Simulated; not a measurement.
Series: M@E16 Frank-Kasper cages with 68 valence electrons. Isolated molecules, 0 K electronic values unless said otherwise. Each species was relaxed from one start; no search for lower structures was made at this level. Multiplicities of some members were assumed. In the def2 sets, heavy atoms carry core potentials.

Computed with PBE-D3(BJ)/def2-SVPD // PBE-D3(BJ)/def2-SVP. All candidates: neutral, multiplicity 1.

- LUMO: -3.49 eV
- vertical ionisation energy (Delta-SCF): 7.53 eV
- HOMO–LUMO gap: 2.37 eV

Task: Which member has these values?
(A) Ti@Si16
(B) Zr@Si16
(C) Hf@Ge16

Result: A, Ti@Si16. The others give Zr@Si16: -3.65 eV, 7.66 eV, 2.34 eV; Hf@Ge16: -3.57 eV, 7.20 eV, 2.04 eV
